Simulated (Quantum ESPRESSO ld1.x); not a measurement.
The mean radii <r> (bohr) of the occupied orbitals of an atom or ion are listed with their occupations. All-electron calculation, scalar-relativistic Kohn-Sham, LDA (Slater exchange, Perdew-Wang correlation), spin-polarised, spherical densities, point nucleus. Program: ld1.x of Quantum ESPRESSO 7.5.

| orbital | occ. | <r> |
|---|---|---|
| 1s up | 1 | 0.01456 |
| 1s down | 1 | 0.01456 |
| 2s up | 1 | 0.06119 |
| 2s down | 1 | 0.06119 |
| 2p up | 3 | 0.05641 |
| 2p down | 3 | 0.05641 |
| 3s up | 1 | 0.1579 |
| 3s down | 1 | 0.1579 |
| 3p up | 3 | 0.1612 |
| 3p down | 3 | 0.1612 |
| 3d up | 5 | 0.1463 |
| 3d down | 5 | 0.1463 |
| 4s up | 1 | 0.3440 |
| 4s down | 1 | 0.3440 |
| 4p up | 3 | 0.3690 |
| 4p down | 3 | 0.3690 |
| 4d up | 5 | 0.3844 |
| 4d down | 5 | 0.3844 |
| 4f up | 7 | 0.3877 |
| 4f down | 7 | 0.3877 |
| 5s up | 1 | 0.7308 |
| 5s down | 1 | 0.7308 |
| 5p up | 3 | 0.8252 |
| 5p down | 3 | 0.8249 |
| 5d up | 5 | 0.9951 |
| 5d down | 5 | 0.9933 |
| 6s up | 1 | 1.655 |
| 6s down | 1 | 1.648 |
| 6p up | 3 | 2.031 |
| 6p down | 2 | 2.026 |
| 6d up | 1 | 3.040 |

Name the element and its charge. Open shells, if any, are filled with parallel spins first.

Answer. Z = 88, radium, charge +2: Ra2+ in [Hg] 6p5 6d1. The 1s radius gives Z: for a bare nucleus <r> = (2 gamma + 1)/(2Z) with gamma = sqrt(1 - (Z/c)^2), 0.01439 bohr for Z = 88, and screening makes it slightly larger (0.01456 here). The occupations add up to 86, and the charge is Z minus that.

The calculation behind this took 0.91 s on one thread (processor not recorded).
